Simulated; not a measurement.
(1) Predict a relaxed structure of Cu(CNMe)(NH2) (C2H5CuN2), charge 0, singlet, at r2SCAN-D4/def2-SVP.

Answers

(1) 
```xyz
10

Cu    0.9091   -0.9495    1.0603
C    -0.0280    0.0026   -0.1136
N    -0.6579    0.6557   -0.8674
C    -1.4057    1.4180   -1.7801
H    -2.3808    1.6889   -1.3452
H    -1.5793    0.8487   -2.7076
H    -0.8657    2.3439   -2.0323
N     1.8660   -1.9348    2.2210
H     2.7326   -1.5818    2.6234
H     1.4098   -2.4917    2.9417
```
The metal has 2 neighbours: C 1.78 Å, N 1.80 Å. This is one stationary point.

Cost: the r2SCAN-D4/def2-SVP relaxation behind this (10 atoms in its input) needed 20 s (wall time) on 4 threads of AMD EPYC 7R43. The host was shared, and the program was a development build.
